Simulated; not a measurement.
Cd4+, 44 electrons, occupied as [Ar] 3d10 4s2 4p4 4d8 5d2 (not the ground configuration). Method: scalar-relativistic Kohn-Sham, BP86, spin-unpolarised, spherical densities, finite nucleus; Fermi nuclear charge, rms radius 4.6087 fm; computed with a radial shooting solver on a logarithmic mesh with Libxc functionals.

Normalised radial functions P(r) = r R(r), r in bohr:

r,3p,4d,5p
0.001048,0.0022,0.0000,0.0004
0.001398,0.0036,0.0000,0.0007
0.001865,0.0060,0.0000,0.0011
0.002487,0.0100,0.0000,0.0018
0.003317,0.0167,0.0001,0.0031
0.004424,0.0278,0.0001,0.0051
0.005901,0.0461,0.0003,0.0084
0.007871,0.0758,0.0006,0.0139
0.0105,0.1232,0.0014,0.0225
0.014,0.1964,0.0030,0.0359
0.01867,0.3051,0.0065,0.0558
0.02491,0.4565,0.0138,0.0833
0.03322,0.6485,0.0284,0.1179
0.04431,0.8554,0.0565,0.1546
0.05909,1.0119,0.1069,0.1804
0.07882,1.0048,0.1893,0.1736
0.1043,0.7145,0.3038,0.1118
0.1391,0.0605,0.4415,-0.0172
0.1855,-0.8283,0.5487,-0.1767
0.2474,-1.5938,0.5377,-0.2724
0.33,-1.8337,0.3203,-0.1957
0.4402,-1.4535,-0.1132,0.0676
0.5871,-0.7900,-0.6309,0.3546
0.783,-0.2790,-0.9975,0.4018
1.044,-0.0581,-1.0285,0.0798
1.393,-0.0062,-0.7585,-0.4283
1.858,-0.0003,-0.3976,-0.7611
2.478,0.0000,-0.1411,-0.7148
3.305,0.0000,-0.0304,-0.4063
4.408,0.0000,-0.0033,-0.1292
5.879,0.0000,-0.0001,-0.0198
7.841,0.0000,0.0000,-0.0012

3p: eigenvalue -682.58 eV, 1 radial node at r = 0.142 bohr, <r> = 0.357 bohr, 90 % of the charge inside 0.536 bohr. 4d: eigenvalue -80.857 eV, 1 radial node at r = 0.412 bohr, <r> = 1.08 bohr, 90 % of the charge inside 1.63 bohr. 5p (empty): eigenvalue -42.594 eV, 3 radial nodes at r = 0.135, 0.413, 1.09 bohr, <r> = 2.24 bohr, 90 % of the charge inside 3.20 bohr.

Time and hardware: the calculation behind this took 0.16 s of wall time on one thread (processor not recorded).
